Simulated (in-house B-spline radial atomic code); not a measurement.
Inner levels of protactinium as electrons are removed. A shift is the extra binding of the orbital against the neutral atom ([Rn] 5f2 6d1 7s2). The density at the nucleus is averaged over the nuclear charge. Computed with an all-electron radial atomic-structure program (B-spline basis): Dirac-Hartree-Fock, average of the configuration, finite nuclei.

| ion | configuration | shift of 1s1/2 (eV) | shift of 2p3/2 (eV) | shift of 2p1/2 (eV) | radius of 1s1/2 (bohr) | radius of 2p3/2 (bohr) | radius of 2p1/2 (bohr) | Σ<r²> (bohr²) | change of density at nucleus (bohr⁻³) |
| --- | --- | --- | --- | --- | --- | --- | --- | --- | --- |
| Pa71+ | [Ar] 3d2 | 5822.61 | 5639.79 | 5691.54 | 0.013876 | 0.056096 | 0.046295 | 0.25737 | -30614.8 |
| Pa72+ | [Ar] 3d1 | 6058.67 | 5864.68 | 5920.56 | 0.013876 | 0.05604 | 0.046262 | 0.23622 | -28064.5 |
| Pa73+ | [Ne] 3s2 3p6 | ? | ? | ? | ? | ? | ? | ? | ? |
| Pa74+ | [Ne] 3s2 3p5 | ? | ? | ? | ? | ? | ? | ? | ? |
| Pa75+ | [Ne] 3s2 3p4 | 6814.18 | 6524.85 | 6599.73 | 0.013873 | 0.055916 | 0.046181 | 0.16647 | -26271.3 |
| Pa76+ | [Ne] 3s2 3p3 | 7075.9 | 6743.71 | 6826.15 | 0.013871 | 0.055857 | 0.04614 | 0.14251 | -26712.3 |
| Pa77+ | [Ne] 3s2 3p2 | ? | ? | ? | ? | ? | ? | ? | ? |
| Pa78+ | [Ne] 3s2 3p1 | 7605.84 | 7185.95 | 7283.87 | 0.013867 | 0.055737 | 0.046057 | 0.095703 | -27684.7 |
| Pa79+ | [Ne] 3s2 | 7874.05 | 7409.34 | 7515.18 | 0.013866 | 0.055676 | 0.046015 | 0.072848 | -28217.6 |
| Pa80+ | [Ne] 3s1 | 8137.95 | 7632.49 | 7746.38 | 0.013865 | 0.055616 | 0.045972 | 0.050564 | -121825 |
| Pa81+ | [He] 2s2 2p6 | 8403.7 | 7856.93 | 7978.97 | 0.013864 | 0.055556 | 0.04593 | 0.028571 | -216920 |
| Pa82+ | [He] 2s2 2p5 | 9028.39 | 8297.08 | 8453.09 | 0.013856 | 0.05525 | 0.045705 | 0.02494 | -220532 |
| Pa83+ | [He] 2s2 2p4 | 9658.58 | 8740.65 | 8931.08 | 0.013848 | 0.054947 | 0.045481 | 0.021388 | -224315 |

(1) Fill in the row of Pa73+.

(2) Fill in the row of Pa74+.

(3) Fill in the row of Pa77+.

Answers

(1) shift of 1s1/2 (eV): 6297.22; shift of 2p3/2 (eV): 6091.68; shift of 2p1/2 (eV): 6151.81; radius of 1s1/2 (bohr): 0.013876; radius of 2p3/2 (bohr): 0.055983; radius of 2p1/2 (bohr): 0.046228; Σ<r²> (bohr²): 0.21554; change of density at nucleus (bohr⁻³): -25475.8.

(2) shift of 1s1/2 (eV): 6554.62; shift of 2p3/2 (eV): 6307.5; shift of 2p1/2 (eV): 6374.95; radius of 1s1/2 (bohr): 0.013875; radius of 2p3/2 (bohr): 0.055974; radius of 2p1/2 (bohr): 0.046221; Σ<r²> (bohr²): 0.19081; change of density at nucleus (bohr⁻³): -25859.4.

(3) shift of 1s1/2 (eV): 7339.79; shift of 2p3/2 (eV): 6964.07; shift of 2p1/2 (eV): 7054.19; radius of 1s1/2 (bohr): 0.013869; radius of 2p3/2 (bohr): 0.055797; radius of 2p1/2 (bohr): 0.046099; Σ<r²> (bohr²): 0.11892; change of density at nucleus (bohr⁻³): -27183.2.

Time and hardware: 14 timed runs behind this took 0.3 to 2.4 s of wall time each (median 0.41 s), on one thread (processor not recorded).
